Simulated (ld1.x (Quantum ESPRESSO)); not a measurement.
Building the PAW potential for zirconium (Zr) (LDA (PZ), scalar-relativistic).

ld1.x (Quantum ESPRESSO) 7.5 input, shortened:

```
&input
   title='Zr', zed=40., rel=1, dft='PZ', iswitch=3,
   config='[Kr] 4d2 5s1.75 5p0.25'
 /
 &inputp
   pseudotype=3, lpaw=.true., tm=.true., lloc=-1, rcloc=2.20,
   nlcc=.false.,
   which_augfun='PSQ', rmatch_augfun_nc=.true.
 /
6
4S  1  0   2.00   0.00  1.90  3.00  0.0
5S  2  0   1.75   0.00  1.90  3.00  0.0
4P  2  1   6.00   0.00  1.80  2.10  0.0
5P  3  1   0.25   0.00  1.80  2.10  0.0
4D  3  2   2.00   0.00  2.40  2.65  0.0
4D  3  2   0.00   0.80  2.40  2.65  0.0
 &test
   configts(1)='4s2 4p6 4d2 5s1.75 5p0.25'
 /
```

All-electron outer shells of the reference configuration (LDA (PZ), scalar-relativistic, ld1.x):

```json
{"shell": "3p", "level (eV)": "-317.56", "outermost node (bohr)": "0.18", "outermost maximum (bohr)": "0.40"}
{"shell": "3d", "level (eV)": "-175.27", "outermost node (bohr)": "–", "outermost maximum (bohr)": "0.35"}
{"shell": "4s", "level (eV)": "-54.83", "outermost node (bohr)": "0.55", "outermost maximum (bohr)": "1.08"}
{"shell": "4p", "level (eV)": "-32.82", "outermost node (bohr)": "0.56", "outermost maximum (bohr)": "1.17"}
{"shell": "5s", "level (eV)": "-4.79", "outermost node (bohr)": "1.47", "outermost maximum (bohr)": "3.11"}
{"shell": "4d", "level (eV)": "-4.01", "outermost node (bohr)": "0.58", "outermost maximum (bohr)": "1.61"}
{"shell": "5p", "level (eV)": "-1.72", "outermost node (bohr)": "1.70", "outermost maximum (bohr)": "4.10"}
```

(1) Is the overlap operator S = 1 + Σ q|β⟩⟨β| positive definite (Bessel basis up to 400 Ry)?

Results:

(1) No: its lowest eigenvalue is -0.077, in the s channel, so the generalised eigenproblem breaks down once the basis is large enough.

Its largest configuration-test error is +0.1 meV (4s2 4p6 4d2 5s2 5p0). Test run stopped at test 2 of 9 (negative rho).

The ghost test of this file was not conclusive. Its overlap operator is not positive definite in a basis up to 400 Ry (lowest eigenvalue s -0.08), so the file is unfit for use: the generalised eigenproblem breaks down once the basis is large enough, and its test numbers describe a broken file.

The calculation behind this took 1.1 s (wall time) on one thread (processor not recorded).
